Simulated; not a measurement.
Program: an electronic-structure code.

The input (input.yaml):

```yaml
crystal:
  periodic: [false, false, false]
  atoms:
    - { symbol: Sn, position_ang: [0.03999, -0.320519, 0.312614] }
    - { symbol: H, position_ang: [-0.306299, -0.64851, 1.946356] }
    - { symbol: H, position_ang: [1.592546, -0.304514, -0.373521] }
    - { symbol: Cl, position_ang: [-1.221463, 1.617377, -0.321872] }
    - { symbol: O, position_ang: [-0.802998, -1.747728, -0.785239] }
    - { symbol: H, position_ang: [-1.751821, -1.832147, -0.638431] }
    - { symbol: O, position_ang: [1.166999, 1.786632, 1.584856] }
    - { symbol: H, position_ang: [1.947846, 2.139868, 1.141657] }
    - { symbol: H, position_ang: [0.445699, 2.35784, 1.278083] }
basis:
  gaussian: { orbitals: def2-SVP }
hamiltonian:
  xc: pbe0
neb:
  order_check: false
  images: 8
  f_tol: 0.05
  max_iterations: 8
  climbing: false
  final_atoms:
    - { symbol: Sn, position: [0.58753266, 0.27223693, -0.70290507] }
    - { symbol: H, position: [-0.88019683, 0.04941892, 3.1599892] }
    - { symbol: H, position: [1.80879639, -0.2884259, -1.73767151] }
    - { symbol: Cl, position: [-0.6991833, 1.96885062, -1.69788764] }
    - { symbol: O, position: [-0.55863816, -1.2430666, -0.20794929] }
    - { symbol: H, position: [-1.07339525, -1.057431, 0.58757908] }
    - { symbol: O, position: [1.25196762, 1.07779918, 0.97648967] }
    - { symbol: H, position: [0.9773941, 2.0002467, 1.0578085] }
    - { symbol: H, position: [-0.30377822, 0.26867014, 2.70905007] }
  initial_path: idpp
```

Run as:

```bash
$ dft run input.yaml --threads 2 --pin off --max-ram 3072MiB --backend cpu --events-out ev --progress --plain --runs-dir out
```

Task: What does the program answer?

Result: The input was rejected before any iteration.

```
Error: 9 input errors — fix all and re-run
  1. invalid value for `neb.final_atoms`: atom 0 takes position alone, and under basis.gaussian position_ang alone
  2. invalid value for `neb.final_atoms`: atom 1 takes position alone, and under basis.gaussian position_ang alone
  3. invalid value for `neb.final_atoms`: atom 2 takes position alone, and under basis.gaussian position_ang alone
  4. invalid value for `neb.final_atoms`: atom 3 takes position alone, and under basis.gaussian position_ang alone
  5. invalid value for `neb.final_atoms`: atom 4 takes position alone, and under basis.gaussian position_ang alone
  6. invalid value for `neb.final_atoms`: atom 5 takes position alone, and under basis.gaussian position_ang alone
  7. invalid value for `neb.final_atoms`: atom 6 takes position alone, and under basis.gaussian position_ang alone
  8. invalid value for `neb.final_atoms`: atom 7 takes position alone, and under basis.gaussian position_ang alone
  9. invalid value for `neb.final_atoms`: atom 8 takes position alone, and under basis.gaussian position_ang alone
```

Time and hardware: the PBE0/def2-SVP path search behind this (9 atoms in its input) lasted 0.03 s of wall time on 2 threads of Arm Neoverse V1. The host was shared, so the time is rough. The program was a development build.
